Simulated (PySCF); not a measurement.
# Fr⁶⁹⁺ (francium, charge +69) across methods

[Ar], closed-shell 1S. Computed with PySCF 2.14 in an uncontracted even-tempered set (17 s from 22 bohr⁻², ratio 2.5; 13 p from 29 bohr⁻², ratio 2.5; 4 d from 110 bohr⁻², ratio 2.7; 4 f from 170 bohr⁻², ratio 2.7), with the spin-free X2C one-electron Hamiltonian (Gaussian nucleus).

```tsv
method	E (hartree)	mean ε 2p (eV)	mean ε 3s (eV)	mean ε 3p (eV)	Σ⟨r²⟩ (bohr²)	⟨S²⟩
PBE0	-18704.46	-21388.9	-9476.3	-8677.4	0.2435	0.000
r2SCAN	-18704.64	-21360.2	-9462.5	-8665.5	0.2436	0.000
M06	-18705.28	-21398.1	-9482.0	-8679.5	0.2435	0.000
PBEsol	-18698.73	-21327.5	-9444.2	-8656.6	0.2435	0.000
LDA	-18690.34	-21325.7	-9440.1	-8655.1	0.2436	0.000
UHF	-18701.82027	-21561.0	-9561.3	-8732.8	0.2436	0.000
```

(1) Estimate the same row for PBE.

Spin-orbit coupling, which splits the p, d and f shells strongly at this Z, is absent.

## Answers

(1) E (hartree) = -18705.06; mean ε 2p (eV) = -21331.0; mean ε 3s (eV) = -9447.1; mean ε 3p (eV) = -8658.2; Σ⟨r²⟩ (bohr²) = 0.2435; ⟨S²⟩ = 0.000.
